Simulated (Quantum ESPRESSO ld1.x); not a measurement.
Rn4+, configuration [Hg] 6p2 (the NIST ground configuration). All-electron calculation, Dirac Kohn-Sham, Wu-Cohen GGA, spin-unpolarised, spherical densities, point nucleus; open shells fill j = l - 1/2 first. Program: ld1.x of Quantum ESPRESSO 7.5.

Radial electron density D(r) = 4 pi r^2 rho(r):

```
   r/bohr * D(r) (the largest magnitude, 162, reaches the edge; | marks zero)
0.0005836 |  *
0.0007846 |   *
 0.001055 |     *
 0.001418 |        *
 0.001907 |            *
 0.002584 |                 *
 0.003474 |                        *
 0.004671 |                               *
  0.00628 |                                      *
 0.008444 |                                          *
  0.01135 |                                          *
  0.01526 |                                       *
  0.02052 |                                      *
  0.02759 |                                          *
  0.03739 |                                                   *
  0.05027 |                                                      *
  0.06759 |                                              *
  0.09087 |                                            *
   0.1222 |                                                    *
   0.1643 |                                            *
   0.2208 |                              *
   0.2969 |                                   *
   0.3992 |                              *
    0.541 |               *
   0.7274 |          *
   0.9779 |       *
    1.315 |   *
    1.768 | *
    2.377 |*
    3.195 *
    4.296 *
    5.776 *
```

D(r) has 4 maxima, at r = 0.00991, 0.0464, 0.128, 0.327 bohr, and minima at 0.0199, 0.0819, 0.232 bohr, inside which lie 2.05, 10.96, 30.08 electrons.

Cost: the run behind this needed 2.1 s (wall time) on one thread (processor not recorded).
